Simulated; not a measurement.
Ionisation of neutral polonium, [Hg] 6p4, to [Hg] 6p3 as the strength of local exchange is varied. All-electron calculation, scalar-relativistic Kohn-Sham, Slater X-alpha exchange (alpha = 2/3 is LDA exchange), no correlation, spin-polarised, spherical densities, point nucleus; open shells are filled with parallel spins first (spin-orbit coupling, left out, can overturn this in heavy ions). Program: a radial shooting solver on a logarithmic mesh with Libxc functionals.

alpha  E(Po) (hartree)  exchange (hartree)  IE (eV)  -e of the level emptied (eV)  <r> of it (bohr)
0.568      -22115.3327           -324.8208    6.439                    3.334 (6p)             2.989
0.667      -22172.3893           -382.4478    7.074                    3.924 (6p)             2.900
0.895      -22304.3676           -516.3028    8.667                    5.444 (6p)             2.721
0.914      -22315.4019           -527.5289    8.808                    5.581 (6p)             2.708
0.915      -22315.9828           -528.1201    8.815                    5.588 (6p)             2.707
0.964      -22344.4664           -557.1240    9.183                    5.946 (6p)             2.673

NIST Atomic Spectra Database: 8.418 eV (measured). The Delta-SCF value meets it near alpha = 0.86. Open shells are spherical and high-spin; term and fine-structure splittings are not resolved. Spin-orbit splitting is averaged out at the scalar-relativistic level.

Run times: 12 timed runs behind this took 0.4 to 0.42 s of wall time each (median 0.4 s), on one thread (processor not recorded).
